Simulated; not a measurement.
Rf+, 103 electrons, occupied as [Rn] 5f14 6d1.5 7s1.5 (fractional occupations, a model configuration). All-electron calculation, scalar-relativistic Kohn-Sham, LDA (Slater exchange, Perdew-Wang correlation), spin-polarised, spherical densities, point nucleus; open shells are filled with parallel spins first (spin-orbit coupling, left out, can overturn this in heavy ions). Program: a radial shooting solver on a logarithmic mesh with Libxc functionals.

Normalised radial functions P(r) = r R(r), r in bohr:

| r | 6p down | 5f up |
|---|---|---|
| 0.002343 | 0.0140 | 0.0000 |
| 0.003756 | 0.0282 | 0.0000 |
| 0.006022 | 0.0548 | 0.0001 |
| 0.009655 | 0.0992 | 0.0003 |
| 0.01548 | 0.1575 | 0.0015 |
| 0.02482 | 0.1910 | 0.0074 |
| 0.03978 | 0.1082 | 0.0325 |
| 0.06378 | -0.1338 | 0.1193 |
| 0.1023 | -0.2442 | 0.3305 |
| 0.1639 | 0.1541 | 0.5870 |
| 0.2628 | 0.2831 | 0.4293 |
| 0.4214 | -0.4292 | -0.4264 |
| 0.6755 | -0.1105 | -1.1044 |
| 1.083 | 0.8956 | -0.8803 |
| 1.736 | 0.7620 | -0.3716 |
| 2.784 | 0.2079 | -0.0886 |
| 4.463 | 0.0165 | -0.0096 |
| 7.154 | 0.0002 | -0.0003 |

6p down: eigenvalue -40.985 eV, 4 radial nodes at r = 0.0504, 0.143, 0.322, 0.708 bohr, <r> = 1.45 bohr, 90 % of the charge inside 2.10 bohr. 5f up: eigenvalue -25.349 eV, 1 radial node at r = 0.344 bohr, <r> = 0.944 bohr, 90 % of the charge inside 1.49 bohr.

Time and hardware: the run behind this took 0.5 s of wall time on one thread (processor not recorded).
